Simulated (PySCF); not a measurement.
A mixed set of molecules. Level of theory: TDDFT B3LYP/def2-SVPD, vertical, gas phase, core orbitals frozen in the response (PySCF 2.14.0, density-fitted response routines). Geometries: GFN2-xTB; one conformer of each isolated species. Triplets are in the Tamm–Dancoff approximation. 'Strongest' means the level of largest summed f among the lowest 8 singlets; it needn't be the same kind of state in each.

**Question.** Rank by computed lowest singlet excitation energy, lowest first.
A. `O=C=CC[C@@H](F)C(F)F`
B. `Cc1ccnnn1`
C. `C=C1C[C@@H](CCl)[C@@H]1Cl`
D. `C=CC(=C)OC(F)(F)F`

**Answer.** B (3.30 eV), A (3.67 eV), D (5.77 eV), C (5.97 eV).

| SMILES | S1 (eV) | f (strongest) | LUMO (eV) | f (S1) | HOMO (eV) | S1 mainly |
| --- | --- | --- | --- | --- | --- | --- |
| Cc1ccnnn1 | 3.30 | 0.05 | -2.05 | 0.004 | -6.66 | H→L (100%) |
| O=C=CC[C@@H](F)C(F)F | 3.67 | 0.03 | -1.55 | 0.000 | -6.91 | H→L (99%) |
| C=CC(=C)OC(F)(F)F | 5.77 | 0.54 | -1.56 | 0.544 | -7.14 | H→L (96%) |
| C=C1C[C@@H](CCl)[C@@H]1Cl | 5.97 | 0.09 | -1.01 | 0.093 | -7.50 | H→L (56%) |

H and L stand for HOMO and LUMO.

- `Cc1ccnnn1`: Löwdin shares by element: HOMO nitrogen 87%, carbon 5% or more; LUMO nitrogen 51%, carbon 23% or more (atoms not listed hold the other 26%).
- `O=C=CC[C@@H](F)C(F)F`: Löwdin shares by element: HOMO carbon 66% or more, oxygen 22%; LUMO carbon 51% or more, oxygen 32%, hydrogen 6% or more.
- `C=CC(=C)OC(F)(F)F`: Löwdin shares by element: HOMO carbon 84% or more (atoms not listed hold the other 16%); LUMO carbon 81% or more (atoms not listed hold the other 19%).
- `C=C1C[C@@H](CCl)[C@@H]1Cl`: Löwdin shares by element: HOMO carbon 72% or more, chlorine 9% or more (atoms not listed hold the other 19%); LUMO carbon 56% or more, chlorine 16% or more (atoms not listed hold the other 28%).

Time and hardware: 4 timed runs behind this (TDDFT B3LYP/def2-SVPD; inputs of 12 to 16 atoms) took 22 s to 2.1 min of wall time each, on one thread of Arm Neoverse N1 or Intel Xeon at 2.5 GHz (where recorded). Some hosts were shared with other jobs.
